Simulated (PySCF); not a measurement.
**Telling isomers of C4H4O4 apart by NMR**

How the numbers were obtained: coordinates at the GFN2-xTB level, GIAO PBE0/pcSseg-1 shieldings, spin–spin couplings from B3LYP/pcJ-1 (spin–dipole term left out of most H,H and C,H couplings), in PySCF 2.14.0 with density-fitted response routines (one conformer, no solvent, one averaged value for each set of equivalent atoms, relativity neglected).

δ = σ(ref) − σ, references computed at the same level: ¹H and ¹³C against TMS. Multiplet labels drop J under 1 Hz and among equivalent protons, and merge close values. Unscaled 3J(H,H) run several per cent high. Where no couplings were computed, multiplicities follow the n + 1 count of equivalent neighbours, and m marks all less simple cases (inequivalent or close neighbours, rings, F or P nearby). Shifts are as computed. Against solution values, carbons near 30 ppm lie about +3 ppm off and those near 130 ppm about +5 ppm. Of 1211 compounds with measured shifts, 218 miss one by over three times the rms of a fit or turn the order of signals round; such compounds aren't used in these exercises.

(1) Tabulate the signals of `O=CO/C=C\OC=O`, `O=C1OCCOC1=O` and their relative energies.

(2) What is the quickest way to tell O=CO/C=C\OC=O from O=C1OCCOC1=O?

Results:

(1) 
```json
{"SMILES": "O=CO/C=C\\OC=O", "carbon types": "4×CH", "δC": "160.9, 126.6", "δH": "8.09 (s, 2H), 7.65 (s, 2H)", "E rel. (kcal/mol)": "13.7"}
{"SMILES": "O=C1OCCOC1=O", "carbon types": "2×C 2×CH2", "δC": "158.6, 68.7", "δH": "4.50 (s, 4H)", "E rel. (kcal/mol)": "0.0"}
```

Energies are electronic energies at PBE0/pcSseg-1 on these geometries, without zero-point or thermal terms, each for the one conformer computed, which needn't be the lowest.

(2) Both give the same number of carbon signals, but DEPT or the intensities differ. The first has an ester carbonyl carbon (CH) at 160.9 ppm, the second an ester carbonyl carbon (C) at 158.6 ppm. In the proton spectra the most deshielded non-exchanging signals are 8.09 (s, 2H) and 4.50 (s, 4H).

Wall times with 12 atoms in the input: PBE0/pcSseg-1 NMR shielding (2 runs), 15 to 20 s each; B3LYP/pcJ-1 indirect spin-spin coupling, 35 s. They ran on one thread of Arm Neoverse V1. The times give a sense of scale, and aren't a controlled comparison. The hosts were shared, so the times are rough.
